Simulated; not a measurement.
All-electron atom: Pu23+ in [Xe] 4f14 5d3.

Method: scalar-relativistic Kohn-Sham, LB94 model potential, spin-polarised, spherical densities, finite nucleus; open shells are filled with parallel spins first (spin-orbit coupling, left out, can overturn this in heavy ions); Fermi nuclear charge, rms radius 5.8948 fm; computed with a radial shooting solver on a logarithmic mesh with Libxc functionals.

Energy parts (eV):
part                   energy
kinetic             949671.37
electron-nucleus  -1992045.49
Hartree             256331.91
(The LB94 potential has no energy functional, so no total or exchange-correlation energy is given.)

Orbitals (lengths in bohr, moments of r in powers of bohr):
orbital  occ.  eigenvalue (eV)       <r^4>      <r^2>      <r>
1s down     1        -123116.6   1.737e-07  0.0002457  0.01321
1s up       1        -123116.5   1.737e-07  0.0002457  0.01321
2s up       1        -23696.41  0.00002349   0.003657  0.05540
2s down     1        -23696.13  0.00002349   0.003657  0.05540
2p up       3        -19655.64  0.00002182   0.003304  0.05190
2p down     3        -19655.42  0.00002182   0.003304  0.05190
3s up       1        -6448.597   0.0008252    0.02340   0.1429
3s down     1        -6448.250   0.0008252    0.02340   0.1429
3p up       3        -5332.151   0.0009968    0.02526   0.1475
3p down     3        -5331.814   0.0009967    0.02526   0.1475
3d up       5        -4392.586   0.0007700    0.02105   0.1343
3d down     5        -4391.983   0.0007700    0.02105   0.1343
4s up       1        -2067.617     0.01638     0.1072   0.3084
4s down     1        -2066.866     0.01641     0.1073   0.3085
4p up       3        -1702.624     0.02273     0.1253   0.3324
4p down     3        -1702.110     0.02278     0.1254   0.3326
4d up       5        -1345.137     0.02780     0.1352   0.3432
4d down     5        -1344.770     0.02788     0.1354   0.3434
4f up       7        -971.2778     0.02906     0.1298   0.3342
4f down     7        -971.0330     0.02913     0.1300   0.3344
5s down     1        -859.1995      0.2393     0.4180   0.6124
5s up       1        -859.0790      0.2414     0.4198   0.6137
5p up       3        -734.7271      0.3571     0.5097   0.6757
5p down     3        -734.1398      0.3538     0.5072   0.6739
5d up       3        -603.7317      0.5339     0.6187   0.7425
5d down     0        -602.5593      0.5293     0.6155   0.7403
6s up       0        -475.6348       2.102      1.260    1.066
6s down     0        -474.0241       2.112      1.263    1.067
6p up       0        -421.8519       2.971      1.496    1.159
6p down     0        -420.5637       2.991      1.501    1.162

The highest occupied level is 5d up at -603.73 eV. Spin moment in Bohr magnetons: 3. For comparison, the ionisation energy in NIST's Atomic Spectra Database is 605 eV (theoretical). In exact Kohn-Sham theory the highest level is minus the ionisation energy; the functional's error, spin-orbit coupling or QED terms that a run lacks, the filling of open shells and the uncertainty of a tabulated value can all part the two. The spin density at the nucleus is -44.50 e/bohr^3 (1s 2.12, 2s -23.13, 3s 23.83, 4s 24.95, 5s -72.27). Summed over all electrons, <r^2> = 10.32 bohr^2, which gives a Langevin (diamagnetic) susceptibility term of -8.17 x 10^-6 cm^3/mol. The electron density at the nucleus is 8.037e+06 e/bohr^3 (large components only). The density falls to 0.001 e/bohr^3 at r = 1.65 bohr.

The calculation behind this took 0.58 s (wall time) on one thread (processor not recorded).
